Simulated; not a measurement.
Reaction (redistribution): `CCB(S)O[SiH3]` + `C[S][Mg][OH]` → `CCB(O)O[SiH3]` + `C[S][Mg][SH]`

Isolated molecules relaxed with PBE0-D4/def2-TZVP; ΔE leaves out vibrations. CCSD(T)/CBS is the MP2 limit (def2-TZVPP, def2-QZVPP) plus CCSD(T) − MP2 in def2-TZVPP, frozen cores. For Mg outer-core shells are correlated without core-valence functions, which leaves a few kJ/mol of doubt a bond. One conformer a species, not always the lowest.

```json
{"species": "`CCB(S)O[SiH3]`", "CCSD(T)/CBS(def2) energy (Eh)": "-868.47185"}
{"species": "`C[S][Mg][OH]`", "CCSD(T)/CBS(def2) energy (Eh)": "-713.38697"}
{"species": "`CCB(O)O[SiH3]`", "CCSD(T)/CBS(def2) energy (Eh)": "-545.90188"}
{"species": "`C[S][Mg][SH]`", "CCSD(T)/CBS(def2) energy (Eh)": "-1035.98627"}
```

(1) Work out ΔE.

Largest T1 diagnostic among the species: 0.012.

## Answers

(1) ΔE = (-545.90188) + (-1035.98627) − (-868.47185) − (-713.38697) = -0.02933 Eh = -18.4 kcal/mol.

The D4 term adds +1.3 kcal/mol with B3LYP and +0.7 kcal/mol with PBE0; it sums over pairs of atoms, weighted by their polarisabilities, and B3LYP, whose exchange is more repulsive, gets the larger term. From PBE to PBE0 (25 % exact exchange), in def2-TZVPP and without D4, ΔE moves by −1.1 kcal/mol. In def2-TZVPP, CCSD(T) changes the Hartree–Fock value by +4.3 kcal/mol (the triples alone add +0.5 kcal/mol) and MP2 changes it by +6.0 kcal/mol.

B3LYP here is the variant with VWN-RPA as its local correlation; programs differ in this.

Wall times of runs on species here (8 to 15 atoms): PBE0-D4/def2-TZVPP single point (4 runs), 2 to 22 s each on 2 threads, plus one NVIDIA H100 GPU for 2 of the runs; PBE0-D4/def2-TZVP vibrational analysis, 98 s on 2 threads. The processor was AMD EPYC 7R13 (where recorded). Some hosts and some GPUs were shared, so the times are rough. The program was a development build.
